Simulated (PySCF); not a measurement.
Several orderings of computed values.

Species are written as SMILES; each is one conformer at its optimised geometry, gas phase, non-relativistic unless stated; the electronic structure was computed with PySCF and density fitting.

Dipoles, sizes and rotational constants follow the conformer. The torsions of the flexible species, by atom-mapped SMILES:
- `[CH3:1][CH:2]([CH3:3])[CH2:4][C:5](=[O:6])[Si@H:7]([NH2:8])[SiH3:9]`: C1–C2–C4–C5 71°, C2–C4–C5–O6 27°, C4–C5–Si7–N8 -158°, H–N8–Si7–C5 57°, H–N8–Si7–C5 -79°
- `[NH2:1][CH2:2][C@H:3]1[CH2:4][C@H:5]([SiH2:6][O:7][SiH3:8])[CH2:9]1`: N1–C2–C3–C4 -174°, C4–C5–Si6–O7 66°, C5–Si6–O7–Si8 -18°, H–N1–C2–C3 -60°, H–N1–C2–C3 58°
- `[CH2:1]=[N:2][SiH2:3][Si@H:4]([O:5][CH3:6])[CH:7]([CH3:8])[CH3:9]`: C1–N2–Si3–Si4 116°, N2–Si3–Si4–O5 -66°, Si3–Si4–O5–C6 59°, Si3–Si4–C7–C8 -175°
- `[CH:1]#[C:2]/[CH:3]=[C:4](\[CH:5]([Cl:6])[Cl:7])[SiH:8]([CH3:9])[CH3:10]`: C3–C4–C5–Cl6 120°, C3–C4–Si8–C9 59°
- `[SiH2:1][Si@@H:2]([O:3][SiH3:4])[CH:5]1[CH2:6][CH2:7]1`: Si1–Si2–C5–C6 -141°
- `[CH3:1]/[N:2]=[CH:3]\[CH2:4][O:5][CH2:6][Si@H:7]([CH3:8])[SiH3:9]`: N2–C3–C4–O5 -172°, C3–C4–O5–C6 75°, C4–O5–C6–Si7 -178°, O5–C6–Si7–C8 -56°
- `[CH3:1][NH:2][C:3](=[O:4])[C@@H:5]([CH:6]=[O:7])[O:8][SiH3:9]`: C1–N2–C3–O4 1°, N2–C3–C5–C6 -119°, C3–C5–C6–O7 119°, C3–C5–O8–Si9 -114°

The conformers of `C=C[C@@H](C)[Si@](C)(O)[SiH2]N` and `[H]/N=C\C(=C)O[Si@H](N)OC` aren't listed.

Question: Rank by dipole moment, highest first (PBE0/pcSseg-1 at GFN2-xTB geometries).
A. `CC(C)CC(=O)[Si@H](N)[SiH3]`
B. `C=N[SiH2][Si@H](OC)C(C)C`
C. `C(=C(/C(Cl)Cl)[SiH](C)C)/C#C`
D. `NC[C@H]1C[C@H]([SiH2]O[SiH3])C1`

Answer: C (2.16 D), B (1.67 D), A (1.01 D), D (0.47 D).

Question: Give the two extremes of that set in atomic units.

Answer: `NC[C@H]1C[C@H]([SiH2]O[SiH3])C1`: 0.18 au; `C#C/C=C(\C(Cl)Cl)[SiH](C)C`: 0.85 au.

Question: Rank by smallest rotational constant, lowest first (GFN2-xTB).
A. `[SiH2][Si@@H](O[SiH3])C1CC1` [radical]
B. `NC[C@H]1C[C@H]([SiH2]O[SiH3])C1`
C. `C=[C]c1cc(F)c[nH]1` [radical]
D. `ClC(/C([SiH](C)C)=C\C#C)Cl`
E. `C/N=C\COC[Si@H](C)[SiH3]`

Answer: E (0.347 GHz), B (0.406 GHz), D (0.544 GHz), A (0.772 GHz), C (1.035 GHz).

Question: Rank by HOMO–LUMO gap, highest first (PBE0/pcSseg-1 at GFN2-xTB geometries).
A. `C#C/C=C(\C(Cl)Cl)[SiH](C)C`
B. `C=C[C@@H](C)[Si@](C)(O)[SiH2]N`
C. `CNC(=O)[C@@H](C=O)O[SiH3]`
D. `NC[C@H]1C[C@H]([SiH2]O[SiH3])C1`
E. `CC(C)CC(=O)[Si@H](N)[SiH3]`
F. `C=N[SiH2][Si@H](OC)C(C)C`

Answer: D (6.91 eV), B (6.67 eV), C (6.11 eV), F (5.99 eV), A (5.68 eV), E (5.25 eV).

Question: Rank by HOMO energy, highest first (PBE0/pcSseg-1 at GFN2-xTB geometries).
A. `C#C/C=C(\C(Cl)Cl)[SiH](C)C`
B. `C=N[SiH2][Si@H](OC)C(C)C`
C. `CNC(=O)[C@@H](C=O)O[SiH3]`
D. `CC(C)CC(=O)[Si@H](N)[SiH3]`
E. `NC[C@H]1C[C@H]([SiH2]O[SiH3])C1`
F. `[H]/N=C\C(=C)O[Si@H](N)OC`

Answer: D (-6.40 eV), E (-6.67 eV), B (-6.91 eV), F (-7.23 eV), A (-7.40 eV), C (-7.54 eV).

Question: Give the two extremes of that set in hartree.

Answer: `CNC(=O)[C@@H](C=O)O[SiH3]`: -0.277 Eh; `CC(C)CC(=O)[Si@H](N)[SiH3]`: -0.235 Eh.

Run times: 10 timed runs behind this (inputs of 13 to 24 atoms) needed 46 s to 2.9 min of wall time each (median 1.7 min), on one thread of various Arm Neoverse and Intel Xeon processors. The hosts were shared, so the times are rough.
